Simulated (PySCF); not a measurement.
Precursor series Zn Br-H. Gas-phase values, no solvent.

The dipole moment from two functionals at the same geometries (BP86-D3(BJ)/def2-SVP), both in PySCF: PBE-D3(BJ)/def2-TZVP and TPSSh-D3(BJ)/def2-TZVP. 

| species | PBE-D3(BJ)/def2-TZVP (D) |
|---|---|
| 0 of 2 Br replaced by H | 0.00 |
| 1 of 2 Br replaced by H | 1.48 |
| 2 of 2 Br replaced by H ([Zn(H)2]) | 0.00 |

**Question.** What does TPSSh-D3(BJ)/def2-TZVP give for each?

**Answer.** 
- 0 of 2 Br replaced by H: 0.00
- 1 of 2 Br replaced by H: 1.53
- 2 of 2 Br replaced by H ([Zn(H)2]): 0.00
Over these rows, drawn at random from the members with no instability flagged (it was tested for open shells, ions and some series alone), PBE minus TPSSh-D3(BJ): mean -0.02 D, from -0.05 D to 0.00 D.
